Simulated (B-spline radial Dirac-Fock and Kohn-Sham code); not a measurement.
## Photoemission from Th²⁺ at 1900 eV, detector at θ = 45°, φ = 0°

System: Th²⁺, configuration 1s2 2s2 2p6 3s2 3p6 3d10 4s2 4p6 4d10 4f14 5s2 5p6 5d10 5f1 6s2 6p6 6d1. Model: Dirac-Hartree-Slater photoionisation with a Latter tail; cross sections with all multipoles, angular parameters from the dipole term and its interference with E2. Program: an atomic code on a B-spline grid. Thresholds are orbital energies of the model. For linearly polarised light dσ/dΩ = σ/(4π) [1 + β P₂(cos θ) + (δ + γ cos²θ) sin θ cos φ], with θ from the polarisation vector and φ the angle between the beam and the projection of the electron momentum on the plane normal to the polarisation. The dipole factor is 1 + βP₂ and the non-dipole term is the rest of the bracket. Open shells are filled statistically over j.

Input file task.json (cfg lists n, l and occupation; rrms is the nuclear radius in fm):

```json
{"items": [{
  "Z": 90,
  "q": 2,
  "cfg": [[1, 0, 2], [2, 0, 2], [2, 1, 6], [3, 0, 2], [3, 1, 6], [3, 2, 10], [4, 0, 2], [4, 1, 6], [4, 2, 10], [4, 3, 14], [5, 0, 2], [5, 1, 6], [5, 2, 10], [5, 3, 1], [6, 0, 2], [6, 1, 6], [6, 2, 1]],
  "A": 232,
  "rrms": 5.7848,
  "do": "xps",
  "hv": [60, 60.5, 99.7, 100, 110.0, 130.0, 150.0, 219.0, 236.0, 400, 451.0, 467.0, 500.0, 733.0, 751.0, 800, 838.0, 1090.0, 1280.0, 1486.9, 1900.0, 2000, 2480.0, 2520.0, 3290.0, 5414.7, 6000, 6680.0, 13500.0]
}]}
```

Run with: `python xray2_run.py task.json out`

| subshell | threshold (eV) | σ (kb) | β | γ | δ | dipole factor | non-dipole term | dσ/dΩ (kb/sr) |
| --- | --- | --- | --- | --- | --- | --- | --- | --- |
| 4s | 1319.0 | 20.3 | 1.64 | 0.91 | 0.003 | 1.411 | +0.324 | 2.81 |
| 4p1/2 | 1170.8 | 21.4 | 1.17 | 0.68 | 0.050 | 1.293 | +0.276 | 2.67 |
| 4p3/2 | 964.2 | 73.5 | 1.21 | 0.38 | 0.024 | 1.303 | +0.152 | 8.51 |
| 4d3/2 | 722.8 | 104 | 0.99 | 0.03 | 0.009 | 1.247 | +0.016 | 10.4 |
| 4d5/2 | 684.3 | 152 | 1.18 | -0.01 | 0.008 | 1.294 | +0.003 | 15.6 |
| 4f5/2 | 366.2 | 127 | 1.03 | 0.16 | 0.079 | 1.257 | +0.114 | 13.8 |
| 4f7/2 | 356.2 | 160 | 1.03 | 0.18 | 0.080 | 1.258 | +0.119 | 17.5 |
| 5s | 303.0 | 6.61 | 1.73 | 0.60 | -0.001 | 1.433 | +0.211 | 0.865 |
| 5p1/2 | 245.8 | 6.67 | 1.56 | 0.45 | -0.007 | 1.389 | +0.156 | 0.820 |
| 5p3/2 | 197.7 | 18.9 | 1.48 | 0.22 | -0.004 | 1.369 | +0.075 | 2.17 |
| 5d3/2 | 112.7 | 19.4 | 1.24 | -0.03 | 0.004 | 1.309 | -0.007 | 2.01 |
| 5d5/2 | 105.6 | 27.7 | 1.36 | -0.04 | 0.005 | 1.341 | -0.011 | 2.93 |
| 5f5/2 | 19.20 | 0.629 | 1.11 | 0.21 | 0.074 | 1.277 | +0.127 | 0.0703 |
| 5f7/2 | 18.46 | 0.778 | 1.10 | 0.23 | 0.074 | 1.275 | +0.133 | 0.0872 |
| 6s | 60.79 | 1.44 | 1.75 | 0.54 | -0.001 | 1.437 | +0.191 | 0.186 |
| 6p1/2 | 44.09 | 1.24 | 1.60 | 0.40 | -0.009 | 1.400 | +0.133 | 0.151 |
| 6p3/2 | 35.90 | 3.19 | 1.51 | 0.19 | -0.005 | 1.378 | +0.063 | 0.366 |
| 6d3/2 | 16.98 | 0.178 | 1.27 | -0.03 | 0.004 | 1.317 | -0.008 | 0.0185 |
| 6d5/2 | 16.34 | 0.246 | 1.38 | -0.04 | 0.005 | 1.346 | -0.011 | 0.0261 |

Values without a named source are computed, but for edge energies of neutral atoms, which are taken from tables.
